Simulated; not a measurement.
Reactions of CH$_{5}$AlS$_{2}$, SMILES `[CH3][Al]([SH])[SH]`.

Computed with an electronic-structure code on PBE0-D4/def2-TZVP structures; ΔE is electronic, products minus reactants. CCSD(T)/CBS adds triple-zeta CCSD(T) − MP2 to the extrapolated MP2 energy (def2 sets, frozen cores). Small cases extrapolate CCSD(T) itself. DFT in def2-TZVPP. No spin–orbit coupling; open shells (•) take unrestricted orbitals. Each species was taken in one conformer, which may not be the lowest.

```csv
reaction,HF/CBS(def2) (kJ/mol),PBE0-D4 (kJ/mol),CCSD(T)/CBS(def2) (kJ/mol)
`[CH3][Al]([SH])[SH]` + H₂O → `[CH3][Al]([OH])[SH]` + H₂S,-34,-15,-20
`[CH3][Al]([SH])[SH]` + `O[SiH2]B(O)F` → `CO[SiH2]B(O)F` + `[SH][AlH][SH]`,79,91,94
`[CH3][Al]([SH])[SH]` → `[CH3][Al][SH]`• + `[SH]`•,296,397,412
`[CH3][Al]([SH])[SH]` + `ClC1CO1` → `[SH][Al]([SH])[Cl]` + `CC1CO1`,-202,-179,-186
`[CH3][Al]([SH])[SH]` + NH₃ → `[CH3][Al]([NH2])[SH]` + H₂S,19,32,26
`[CH3][Al]([SH])[SH]` + `CCB(O)O` → `[OH][Al]([SH])[SH]` + `CCB(C)O`,2,6,-1
`[CH3][Al]([SH])[SH]` + `OCC(O)(F)F` → `[F][Al]([SH])[SH]` + `CC(O)(F)CO`,-177,-166,-186
`[CH3][Al]([SH])[SH]` + `N[SiH](O)S` → `CS[SiH](N)O` + `[SH][AlH][SH]`,57,60,61
`[CH3][Al]([SH])[SH]` + HCl → `[CH3][Al]([SH])[Cl]` + H₂S,-65,-50,-53
`[CH3][Al]([SH])[SH]` + H–F → `[CH3][Al]([F])[SH]` + H₂S,-90,-63,-70
```

Largest T1 diagnostic: 0.014, for `[CH3][Al][SH]`•.

Extrapolated directly: `[CH3][Al]([SH])[SH]` + NH₃ → `[CH3][Al]([NH2])[SH]` + H₂S.

Wall times of runs on species here (2 to 14 atoms): PBE0-D4/def2-TZVPP single point (26 runs), 0.15 to 5.5 s each on 2 to 4 threads, plus one NVIDIA H100 GPU for one of the runs; PBE0-D4/def2-TZVP vibrational analysis (21 runs), 0.8 s to 4.5 min each on 2 to 4 threads. They ran on various AMD EPYC, Arm Neoverse and Intel Xeon processors (where recorded). Some hosts and some GPUs were shared, and the program was a development build.
